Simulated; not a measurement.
Cost and result for the atomization energy of C$_{2}$H$_{9}$AlOSi (`C[SiH2][AlH][CH2]O`) (14 atoms, 13 bonds).

```xyz
14

C     1.314    1.315   -1.156
Si    0.493   -0.299   -1.670
Al   -0.481   -1.538    0.214
C    -1.101   -0.559    1.816
O    -0.880    0.840    1.644
H     1.632    1.890   -2.029
H     0.617    1.914   -0.567
H     2.192    1.121   -0.536
H     1.465   -1.143   -2.431
H    -0.616   -0.003   -2.632
H    -0.693   -3.119    0.232
H    -0.579   -0.944    2.708
H    -2.168   -0.781    1.985
H    -1.194    1.304    2.424
```

The species carries charge 0 and has multiplicity 1. All single points use the PBE0-D4/def2-TZVP geometry. It is one conformer, not always the lowest. Program: an electronic-structure code. All runs use 4 threads of an Arm Neoverse V1 on a shared host. Times are those of one run each, without the atoms' runs, and a repeat can differ threefold. Electronic energies, without spin–orbit coupling; frozen cores. CCSD(T)/CBS adds CCSD(T) − MP2 in def2-TZVPP to the MP2 limit, and its time is that of the two runs behind it. T1 = 0.011. B3LYP takes the VWN-RPA correlation (the form of Gaussian; ORCA's B3LYP/G).

CCSD(T)/CBS is a level of theory with its own doubt, some kJ/mol a heavy atom from the limit and from the frozen cores, so smaller differences don't rank the functionals.

| level | functions | wall time |
| --- | --- | --- |
| PBE-D4/def2-TZVPP (with forces) | 303 | 3.4 s |
| PBE0-D4/def2-TZVPP | 303 | 5.5 s |
| r2SCAN-D4/def2-TZVPP (with forces) | 303 | 7 s |
| B3LYP-D4/def2-TZVPP (with forces) | 303 | 9.5 s |
| B2PLYP/def2-TZVPP | 303 | 9.5 s |
| ωB97X-V/def2-TZVPP | 303 | 13 s |
| ωB97M-V/def2-TZVPP (with forces) | 303 | 19 s |
| MP2/def2-QZVPP | 581 | 45 s |
| CCSD(T)/def2-TZVPP | 303 | 15 min |
| CCSD(T)/CBS(def2) | – | 16 min |

Q: What atomization energy does each give, and how far from CCSD(T)/CBS? (An estimate is asked.)

A: The calculation gave: 
```tsv
level	atomization (kJ/mol)	difference from CCSD(T)/CBS	per bond
PBE-D4/def2-TZVPP (with forces)	4738.1	29.5	2.3
PBE0-D4/def2-TZVPP	4685.0	-23.6	-1.8
r2SCAN-D4/def2-TZVPP (with forces)	4708.2	-0.4	0.0
B3LYP-D4/def2-TZVPP (with forces)	4695.7	-12.9	-1.0
B2PLYP/def2-TZVPP	4639.4	-69.2	-5.3
ωB97X-V/def2-TZVPP	4722.2	13.6	1.0
ωB97M-V/def2-TZVPP (with forces)	4708.6	0.0	0.0
MP2/def2-QZVPP	4683.7	-24.9	-1.9
CCSD(T)/def2-TZVPP	4590.8	-117.8	-9.1
CCSD(T)/CBS(def2)	4708.6	0.0	0.0
```

In def2-TZVPP, CCSD(T) changes the Hartree–Fock value by +1113.5 kJ/mol (the triples alone add +54.7 kJ/mol) and MP2 changes it by +1136.7 kJ/mol; breaking electron pairs costs correlation energy, which Hartree–Fock lacks. From PBE to PBE0 (25 % exact exchange), in def2-TZVPP and without D4, the atomization energy moves by −49.4 kJ/mol: exact exchange takes away binding that semilocal exchange gives to molecules. The D4 term adds +42.5 kJ/mol with B3LYP and +22.8 kJ/mol with PBE0; it sums over pairs of atoms, weighted by their polarisabilities, and B3LYP, whose exchange is more repulsive, gets the larger term.
